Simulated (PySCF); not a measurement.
NMR data sheet: C5H12Si

```yaml
Formula: C5H12Si
SMILES: C/C=C(/C)C[SiH3]
Point_group_of_the_computed_structure: C1
Degrees_of_unsaturation: 1
Carbon_signals: 5
Proton_signals: 5
```

Atom-mapped SMILES (the numbers label the heavy atoms): `[CH3:1]/[CH:2]=[C:3](/[CH3:4])[CH2:5][SiH3:6]` (H(Xn): hydrogen on atom n).

- structure optimised with GFN2-xTB
- PBE0/pcSseg-1 with gauge-including orbitals
- program: PySCF 2.14
- rapidly exchanging positions averaged, one computed conformer, no solvent, non-relativistic Hamiltonian

References, each an isolated molecule treated in the same way: 1H (σref 31.72) and 13C (σref 186.93) and 29Si (σref 349.16) against TMS.

```tsv
carbon	δC, type	δH (multiplicity)	HMBC from (2–3 bonds)	span of the C tensor (ppm)
C1	17.3, CH3	1.75 (d)	H(C2)	28
C2	125.4, CH	5.44 (q)	H(C4), H(C1), H(C5)	184
C3	139.5, C	–	H(C2), H(Si6), H(C4), H(C1), H(C5)	222
C4	28.4, CH3	1.84 (s)	H(C2), H(C5)	52
C5	15.8, CH2	1.74 (q)	H(C2), H(Si6), H(C4)	36
```

Other nuclei:
```
 atoms  nucleus                        environment  δ (ppm)  σ (ppm)
H(Si6)       1H  hydrogen on a silicon bonded to C     3.83    27.88
   Si6     29Si           silicon bonded to C, 3 H    -74.7    423.8
```

Carbon types of the structure: 1 × C, 1 × CH, 1 × CH2, 2 × CH3, leaving 3 H on heteroatoms. δC 139.5: fully substituted alkene carbon; as expected for a trigonal carbon in a double bond. δC 125.4: alkene CH; the olefinic region. δC 28.4, 17.3: allylic methyl carbon; aliphatic region, no heteroatom directly attached. δH 1.84, 1.75: hydrogen on an allylic methyl carbon; allylic position. δH 1.74: hydrogen on an allylic sp3 CH2 bonded to Si; allylic position.

Shifts are as computed. Against solution values, carbons near 30 ppm lie about +3 ppm off and those near 130 ppm about +5 ppm. Of 1309 compounds with measured shifts, 239 miss one by over three times the rms of a fit or turn the order of signals round; such compounds aren't used in these exercises. No couplings were computed; multiplicities are counted from neighbouring protons, with m where these are inequivalent, close in shift, in a saturated or five-membered ring or joined by F or P, and br s for small geminal =CH2 splittings.

Timing: the PBE0/pcSseg-1 NMR shielding run behind this (18 atoms in its input) took 44 s of wall time on one thread of Arm Neoverse N1, with a peak memory of 0.77 GiB. The host was shared with other jobs.
